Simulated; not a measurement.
Two structures of C$_{2}$H$_{7}$GaS, singlet, reached by relaxing down either side of one saddle point (PBE0-D4/def2-TZVP). Energies are electronic, without zero-point energy. Computed with an electronic-structure code (basis: def2-TZVPP and def2-QZVPP); correlated methods freeze the cores. Filled d shells of the heavier atoms are correlated. The def2 sets are not built for correlating such inner shells, so the correlated values are less sure here. Extrapolation: Hartree–Fock as exp(−7.88 √X), correlation as X^−2.97. First:

```
11
angstrom
Ga 0.2430 -0.2212 -0.0047
S 1.5779 -1.8365 -0.7333
C 0.6621 0.4638 1.7859
H 1.4257 -0.1377 2.2794
C -1.2043 0.3575 -1.2014
H 0.9639 -1.9760 -1.9193
H 1.0263 1.4923 1.7134
H -0.2344 0.4793 2.4103
H -0.8004 0.6373 -2.1770
H -1.9057 -0.4655 -1.3599
H -1.7542 1.2067 -0.7932
```

Second:

Ga1  (-0.229, 0.441, 0.231)
S2  (1.725, -1.095, -0.624)
C3  (0.428, 0.726, 1.879)
H4  (1.987, -1.330, 0.673)
C5  (-1.411, 0.446, -1.314)
H6  (1.115, -2.284, -0.779)
H7  (1.390, 0.343, 2.201)
H8  (-0.062, 1.394, 2.579)
H9  (-0.881, 0.792, -2.203)
H10  (-1.808, -0.552, -1.510)
H11  (-2.252, 1.118, -1.134)
(Å)

Question: Which bonds change from the first to the second?

Answer: C₂H₇GaS ([CH3][Ga]([CH3])[SH]) → C₂H₅Ga ([CH2][Ga][CH3]) + H₂S (still joined by a long Ga–S bond); bonds formed: S2–H4; bonds broken: C3–H4; bonds weakened to dative contacts: Ga1–S2.

Question: Give the saddle point's structure and its height above each. (To be estimated.)

Answer: By the calculation: 3.247 eV above the first and 0.202 eV above the second (CCSD(T) at an estimated basis limit (MP2 extrapolated from triple and quadruple zeta, plus CCSD(T) − MP2 in triple zeta)).
Ga1  (-0.086, 0.525, 0.093)
S2  (1.839, -1.105, -0.470)
C3  (0.563, 0.472, 1.812)
H4  (1.326, -0.948, 0.887)
C5  (-1.392, 0.444, -1.347)
H6  (1.054, -2.176, -0.668)
H7  (1.636, 0.621, 1.943)
H8  (-0.013, 0.880, 2.640)
H9  (-0.932, 0.774, -2.280)
H10  (-1.750, -0.578, -1.482)
H11  (-2.244, 1.090, -1.129)
(Å)

The T1 diagnostic stays at or below 0.015. The restricted Hartree–Fock reference is unstable towards an unrestricted one at one or more of these structures.

Labels in which every atom is bracketed show which atoms are joined, not bond orders.

For scale, one of the runs: CCSD(T)/def2-TZVPP, 250 basis functions, launched by `dft run in.yaml --threads 8 --pin off --events-out ev --progress --plain --max-ram 19148MiB`. The run took 100 s on 8 CPU threads of an Arm Neoverse V1 (shared host), with 5.2 GiB of host memory at its peak.
